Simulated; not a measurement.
Cn7+, configuration [Xe] 4f14 5d10 5f14 6s1 6p6 6d6 (not the ground configuration).

Calculated with a radial shooting solver on a logarithmic mesh with Libxc functionals: scalar-relativistic Kohn-Sham, r2SCAN, spin-polarised, spherical densities, finite nucleus; open shells are filled with parallel spins first (spin-orbit coupling, left out, can overturn this in heavy ions); meta-GGA in the generalised Kohn-Sham scheme; Fermi nuclear charge, rms radius 6.07 fm (estimated from 0.836 A^(1/3) + 0.57 fm).

Energy parts (eV):
| part | energy |
|---|---|
| total | -1276159.56 |
| kinetic | 1688876.11 |
| electron-nucleus | -3390617.82 |
| Hartree | 444038.58 |
| exchange-correlation | -18456.43 |

Orbitals (lengths in bohr, moments of r in powers of bohr):
| orbital | occ. | eigenvalue (eV) | <r> | <r^2> |
|---|---|---|---|---|
| 1s up | 1 | -192442.6 | 0.009808 | 0.0001406 |
| 1s down | 1 | -192442.4 | 0.009808 | 0.0001406 |
| 2s up | 1 | -39298.56 | 0.04118 | 0.002043 |
| 2s down | 1 | -39298.13 | 0.04118 | 0.002043 |
| 2p up | 3 | -29550.13 | 0.04155 | 0.002131 |
| 2p down | 3 | -29549.72 | 0.04155 | 0.002131 |
| 3s up | 1 | -10621.18 | 0.1075 | 0.01330 |
| 3s down | 1 | -10621.01 | 0.1075 | 0.01330 |
| 3p up | 3 | -8015.237 | 0.1172 | 0.01600 |
| 3p down | 3 | -8015.061 | 0.1172 | 0.01600 |
| 3d up | 5 | -6428.259 | 0.1083 | 0.01370 |
| 3d down | 5 | -6427.937 | 0.1083 | 0.01370 |
| 4s up | 1 | -3110.783 | 0.2294 | 0.05942 |
| 4s down | 1 | -3110.328 | 0.2294 | 0.05943 |
| 4p up | 3 | -2266.186 | 0.2574 | 0.07524 |
| 4p down | 3 | -2265.805 | 0.2574 | 0.07523 |
| 4d up | 5 | -1659.847 | 0.2660 | 0.08130 |
| 4d down | 5 | -1659.375 | 0.2660 | 0.08128 |
| 4f up | 7 | -1097.668 | 0.2528 | 0.07362 |
| 4f down | 7 | -1097.200 | 0.2527 | 0.07360 |
| 5s up | 1 | -879.1193 | 0.4544 | 0.2308 |
| 5s down | 1 | -878.0643 | 0.4545 | 0.2308 |
| 5p up | 3 | -600.1714 | 0.5248 | 0.3088 |
| 5p down | 3 | -599.2700 | 0.5247 | 0.3086 |
| 5d up | 5 | -378.9362 | 0.5913 | 0.3956 |
| 5d down | 5 | -377.9161 | 0.5904 | 0.3942 |
| 5f up | 7 | -175.5551 | 0.7026 | 0.5721 |
| 5f down | 7 | -173.9740 | 0.6980 | 0.5637 |
| 6s up | 1 | -238.2957 | 0.9219 | 0.9454 |
| 6s down | 0 | -234.7087 | 0.9160 | 0.9334 |
| 6p up | 3 | -160.8111 | 1.126 | 1.411 |
| 6p down | 3 | -156.0394 | 1.120 | 1.397 |
| 6d up | 5 | -98.9730 | 1.416 | 2.239 |
| 6d down | 1 | -94.1181 | 1.424 | 2.270 |

The highest occupied level is 6d down at -94.118 eV. The configuration is held as typed, so some empty levels lie below it. Summed over all electrons, <r^2> = 39.74 bohr^2, which gives a Langevin (diamagnetic) susceptibility term of -31.5 x 10^-6 cm^3/mol. Spin moment in Bohr magnetons: 5. The electron density at the nucleus is 4.051e+07 e/bohr^3 (large components only).

Cost: the run behind this took 0.32 s (wall time) on one thread (processor not recorded).
